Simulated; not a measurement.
Values are calculated unless marked as measured or tabulated.
Mc, configuration [Rn] 5f14 6d10 7s1.75 7p3 7d0.25 (fractional occupations, a model configuration). Code: a radial shooting solver on a logarithmic mesh with Libxc functionals. Model: Dirac Kohn-Sham, PBE, spin-unpolarised, spherical densities, point nucleus; open shells are shared between the two j in proportion to 2j + 1.

Radial electron density D(r) = 4 pi r^2 rho(r):

```
   r/bohr * D(r) (the largest magnitude, 240, reaches the edge; | marks zero)
 0.001965 |                                   *
 0.002862 |                                           *
 0.004168 |                                                *
  0.00612 |                                                *
 0.008913 |                                           *
  0.01298 |                                        *
  0.01891 |                                             *
  0.02754 |                                                     *
  0.04011 |                                                *
  0.05841 |                                             *
  0.08508 |                                                      *
   0.1239 |                                         *
   0.1805 |                                         *
   0.2628 |                                 *
   0.3828 |                 *
    0.562 |                *
   0.8186 |        *
    1.192 |   *
    1.736 | *
    2.529 |*
    3.683 *
    5.364 *
    7.813 *
    11.38 *
    16.57 *
    24.14 *
    35.16 *
```

D(r) has 6 maxima, at r = 0.00497, 0.0291, 0.0851, 0.202, 0.464, 19.3 bohr, and minima at 0.0128, 0.0514, 0.147, 0.395, 10.5 bohr, inside which lie 2.30, 10.46, 30.19, 63.80, 114.78 electrons.

The calculation behind this needed 0.7 s on one thread of Arm Neoverse N1. The host was shared with other jobs.
